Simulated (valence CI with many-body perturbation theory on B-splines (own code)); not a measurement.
## Es78+: key properties

Method: valence CI with perturbative core correlation (CI+MBPT): three valence electrons over a frozen Dirac-Fock core [Ar], radial functions for each j: 7 s, 7 p, 8 d, 6 f, 4 g, 1 h, with the one-electron correlation potential Σ1 (screened to all orders), the two-electron term Σ2, the three-electron term Σ3, Breit, model QED; selected single and double excitations, second order for the rest, scaled by the run's own slope (own B-spline code, finite nucleus).

No measured spectrum was set against this ion. As an estimate, large intervals hold to a few tenths of a per cent, small ones and those within an open d or f shell to about a per cent. Excitations out of the core, of the other parity, are not computed and may begin above about 345 eV (a cautious bound); beyond it only levels of the ground parity were kept, without lifetimes. Only levels of the ground parity were solved; by the run's estimate the other parity begins above the list, which can be wrong where configurations are misplaced.

Levels are named by their leading jj configuration (3d3/2^4 stands for four electrons in 3d with j = 3/2), which in mixed levels can hold well under half, so a name can repeat and another be missing.

Rates and lifetimes use the calculated energies. Strong lines usually hold to 10 to 20 %, long lifetimes can be off by a factor of two.

(1) What is the ground level?

(2) What is the ionisation energy?

(3) How well does LS coupling describe the low levels?

Answers

(1) (3d3/2^3) J=3/2, composition 44 % 3d3 2D + 37 % 3d3 4F + 13 % 3d3 2P, g = 0.751.

(2) 10596 eV; NIST lists 10590 ± 120 eV (theoretical).

(3) Among the lowest 16 levels the leading LS term, summed over configurations, holds 59 % on average. For single configurations the figures are 59 % in LS and 100 % in jj coupling. Terms mix most in the J = 3/2 level at 20.972 Ry, where the leading one holds 38 %.

Cost: the run behind this took 13 s (wall time) on one thread of Intel Xeon at 2.3 GHz. The host was shared, so the time is rough.
